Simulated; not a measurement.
Values are calculated unless marked as measured or tabulated.
Md2+, 99 electrons, occupied as [Rn] 5f13. Level of theory: scalar-relativistic Kohn-Sham, SOGGA, spin-unpolarised, spherical densities, point nucleus (a radial shooting solver on a logarithmic mesh with Libxc functionals). Some entries of the table are withheld. Estimate them.

orbital  occ.  eigenvalue (eV)  <r^2> (bohr^2)  <r> (bohr)
1s          2        -146661.1       0.0001976     0.01177
2s          2        -28466.28        0.002918     0.04939
2p          6        -22706.11        0.002775     0.04751
3s          2        -7402.222         0.01876      0.1279
3p          6        -5839.112         0.02106      0.1346
3d         10        -4689.938         0.01770      0.1231
4s          2        -1992.767         0.08496      0.2744
4p          6        -1485.147          0.1024      0.3004
4d         10        -1047.322             (1)      0.3103
4f         14        -607.2398          0.1041      0.2995
5s          2        -470.0483          0.3445      0.5551
5p          6              (2)          0.4485      0.6321
5d         10        -156.2442          0.6047      0.7296
6s          2         -77.0390           1.682       1.226
6p          6         -40.1738           2.787       1.572
5f         13         -20.2399           1.434       1.077
7s          0         -15.7360           11.22       3.172
6d          0         -12.8135           8.037       2.630

Answer. 
(1) 4d <r^2> (bohr^2): 0.1106
(2) 5p eigenvalue (eV): -306.8532

Run time: the calculation behind this took 0.23 s (wall time) on one thread (processor not recorded).
